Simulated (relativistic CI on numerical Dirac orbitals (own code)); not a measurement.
# Np⁵⁺: computed level list

Calculated at this level of theory: Dirac-Coulomb-Breit CI, KLI orbitals optimised for each configuration, model QED (radiative potential, 1s self-energy scaled to tabulated hydrogen-like ionisation energies), valence Slater integrals scaled by 0.85, P86 correlation energy added to each configuration (own radial code, finite nucleus).

Configuration list (outside the closed core [Xe] 4f14 5d10): 5f2 6s2 6p6, 5f 6s2 6p6 6d, 5f2 6s2 6p5 6d, 5f 6s2 6p6 7s, 5f3 6s2 6p5, 5f 6s2 6p6 5g, 5f 6s2 6p6 7p, 5f2 6s2 6p5 6f, 5f 6s2 6p6 7d, 5f2 6s2 6p5 7s, 5f 6s2 6p6 8s, 5f 6s2 6p6 6f, 5f2 6s 6p6 6d, 6s2 6p6 6d 6f, 5f 6s2 6p6 8p, 5f2 6s2 6p5 6g, 5f2 6s2 6p5 7p, 6s2 6p6 6d 7p, 5f 6s2 6p6 7f, 5f3 6s 6p6, 5f 6s2 6p6 9s, 6s2 6p6 6d2, 6s2 6p5 6d3, 6s2 6p6 6d 7s, 6s2 6p5 6d2 7s, 6s2 6p6 6f2, 6s2 6p5 6d 6f2, 6s2 6p6 7s2, 6s2 6p5 6d 7s2, 6s2 6p6 5g2, 6s2 6p5 5g2 6d, 6s2 6p6 5g 7s, 6s2 6p5 5g 6d 7s, 6s2 6p6 6g2, 6s2 6p5 6d 6g2, 6s2 6p6 6f 7p, 6s2 6p5 6d 6f 7p, 6s2 6p6 6d 6g, 6s2 6p5 6d2 6g, 6s2 6p6 5g 6d, 6s2 6p5 5g 6d2. Double excitations out of closed p, d and f shells are left out; levels of such configurations are missing from the list, as are those of other unlisted configurations, and high levels can miss mixing partners. These lack a partner that the ground configuration has and come out too high: 5f2 6s2 6p5 6f, 5f2 6s2 6p5 7s, 5f2 6s 6p6 6d, 5f2 6s2 6p5 6g, 5f2 6s2 6p5 7p.

The lowest level is 5f2 6s2 6p6 3H_4, with 88 % of that term; Hund's rules for 5f2 6s2 6p6 give 3H with J = 4, in agreement.

```tsv
No.	Configuration	Term	J	E (eV)	%	Next component (%)	Lifetime (s)	jj configuration (%)
1	5f2 6s2 6p6	3H	4	0.0000	88	10 1G		5f5/2^2 (96)
2	5f2 6s2 6p6	3F	2	0.6080	85	13 1D	1.12e+04	5f5/2^2 (85)
3	5f2 6s2 6p6	3H	5	0.8977	99	1 5f3 6s2 6p5 3H	1.12e-01	5f5/2 5f7/2 (99)
4	5f2 6s2 6p6	3F	3	1.3069	98	1 5f3 6s2 6p5 3F	2.36e-01	5f5/2 5f7/2 (98)
5	5f2 6s2 6p6	3F	4	1.3541	47	43 1G	2.67e-01	5f5/2 5f7/2 (95)
6	5f2 6s2 6p6	3H	6	1.6764	93	6 1I	1.91e-01	5f7/2^2 (64)
7	5f2 6s2 6p6	1D	2	2.3964	52	35 3P	9.21e-02	5f5/2 5f7/2 (77)
8	5f2 6s2 6p6	3F	4	2.4045	50	46 1G	6.59e-02	5f7/2^2 (98)
9	5f2 6s2 6p6	3P	0	2.4673	90	6 1S	1.55e+01	5f5/2^2 (77)
10	5f2 6s2 6p6	3P	1	2.8546	96	3 5f3 6s2 6p5 3P	5.18e-01	5f5/2 5f7/2 (96)
11	5f2 6s2 6p6	1I	6	3.1689	92	6 3H	9.03e-02	5f5/2 5f7/2 (64)
12	5f2 6s2 6p6	3P	2	3.5747	61	33 1D	6.17e-02	5f7/2^2 (88)
13	5f2 6s2 6p6	1S	0	6.5149	91	6 3P	1.09e-02	5f7/2^2 (78)
14	5f 6s2 6p6 6d	3H°	4	12.4384	66	28 1G°	6.29e-09	5f5/2 6d3/2 (94)
15	5f 6s2 6p6 6d	3F°	2	12.4556	64	30 1D°	3.31e-09	5f5/2 6d3/2 (95)
16	5f3 6s2 6p5	5H	3	12.5082	89	9 3G	1.26e-01	5f5/2^3 6p3/2^3 (68)
17	5f 6s2 6p6 6d	3G°	3	12.7953	79	12 1F°	1.27e-09	5f5/2 6d3/2 (93)
18	5f3 6s2 6p5	5H	4	12.8297	67	19 5I	1.70e-01	5f5/2^3 6p3/2^3 (56)
19	5f3 6s2 6p5	5H	5	13.2811	48	37 5I	1.71e-01	5f5/2^2 5f7/2 6p3/2^3 (58)
20	5f 6s2 6p6 6d	1G°	4	13.3442	47	28 3H°	4.98e-09	5f7/2 6d3/2 (55)
21	5f 6s2 6p6 6d	3F°	3	13.4998	91	5 3G°	2.84e-09	5f5/2 6d5/2 (55)
22	5f 6s2 6p6 6d	3D°	1	13.5603	74	13 1P°	1.63e-09	5f5/2 6d3/2 (82)
23	5f 6s2 6p6 6d	3H°	5	13.6684	96	3 5f2 6s2 6p5 6d 3H°	6.35e-09	5f7/2 6d3/2 (51)
24	5f3 6s2 6p5	5K	6	13.6684	32	28 5I	9.56e-02	5f5/2^2 5f7/2 6p3/2^3 (45)
25	5f3 6s2 6p5	5F	1	13.7322	63	21 3D	2.30e-02	5f5/2^3 6p3/2^3 (68)
26	5f 6s2 6p6 6d	3G°	4	13.7703	92	2 5f2 6s2 6p5 6d 3G°	1.21e-09	5f5/2 6d5/2 (56)
27	5f3 6s2 6p5	3I	5	13.8545	40	21 5H	1.19e-02	5f5/2^3 6p3/2^3 (49)
28	5f 6s2 6p6 6d	1D°	2	13.8557	40	32 3F°	2.67e-09	5f5/2 6d5/2 (75)
29	5f3 6s2 6p5	5F	2	13.9309	66	13 3D	3.18e-02	5f5/2^2 5f7/2 6p3/2^3 (58)
30	5f3 6s2 6p5	5H	6	14.0265	39	24 3K	6.28e-02	5f5/2 5f7/2^2 6p3/2^3 (37)
31	5f3 6s2 6p5	3H	4	14.0349	38	19 5H	1.46e-03	5f5/2^2 5f7/2 6p3/2^3 (52)
32	5f3 6s2 6p5	5K	7	14.0451	58	20 5I	8.75e-02	5f5/2^2 5f7/2 6p3/2^3 (81)
33	5f3 6s2 6p5	5F	3	14.1353	57	14 5D	2.39e-02	5f5/2^2 5f7/2 6p3/2^3 (67)
34	5f 6s2 6p6 6d	3D°	3	14.2235	54	32 1F°	1.39e-09	5f7/2 6d3/2 (53)
35	5f 6s2 6p6 6d	3D°	2	14.2568	73	17 3P°	1.72e-09	5f7/2 6d3/2 (77)
36	5f3 6s2 6p5	5K	8	14.4103	77	10 5I	1.14e-01	5f5/2 5f7/2^2 6p3/2^3 (66)
37	5f3 6s2 6p5	5F	4	14.4665	53	11 5G	3.01e-03	5f5/2^2 5f7/2 6p3/2^3 (75)
38	5f 6s2 6p6 6d	3F°	4	14.5138	71	21 1G°	3.15e-09	5f7/2 6d5/2 (96)
39	5f 6s2 6p6 6d	3G°	5	14.5205	81	15 1H°	1.12e-09	5f7/2 6d5/2 (44)
40	5f 6s2 6p6 6d	3P°	1	14.5485	74	16 3D°	1.88e-09	5f5/2 6d5/2 (86)
41	5f3 6s2 6p5	3I	6	14.5987	28	21 3K	7.46e-03	5f5/2^2 5f7/2 6p3/2^3 (76)
42	5f 6s2 6p6 6d	3P°	0	14.6231	95	4 5f2 6s2 6p5 6d 3P°	2.08e-09	5f5/2 6d5/2 (95)
43	5f3 6s2 6p5	5P	3	14.6271	45	18 3D	7.72e-03	5f5/2^2 5f7/2 6p3/2^3 (49)
44	5f3 6s2 6p5	5H	7	14.6574	43	22 5I	6.25e-02	5f5/2 5f7/2^2 6p3/2^3 (49)
45	5f3 6s2 6p5	5D	0	14.7189	75	25 3P	1.01e-02	5f5/2^3 6p3/2^3 (64)
```

Energies count from the lowest computed level; ° marks odd parity; lifetimes are radiative, by E1, M1, E2 decay to levels of this space only. Filled j subshells are mostly left out of the jj labels.

The mean weight of the leading LS term, summed over parents, in these 45 levels is 68 %, and that of the leading jj configuration (from the same eigenvectors) 72 %.

At this charge configurations can still be misplaced by up to about 7 % of their energy. Levels and lines within the n = 5 or 6 shells can be off by up to 10 % or somewhat more, and those that change n by about 2 %, since core polarisation is missing. Levels that differ in their count of f electrons can be misplaced by several ten thousand cm⁻¹, since the correlation energy of f electrons is missing or only estimated; rates across such gaps can be off by orders of magnitude.

Landé's interval rule says that E(J) − E(J−1) = AJ with one A. For the ground term the intervals give A = 1448.1, 1046.7 cm⁻¹ for J = 5, 6; the multiplet is regular.

LS names give the leading component of a level, which can be under half, so a name can repeat, a term be missing and a line seem to break the LS rules.

Time and hardware: the calculation behind this took 9.8 s of wall time on one thread of Intel Xeon 6975P-C (Granite Rapids). The host was shared with other jobs, which can slow a run.
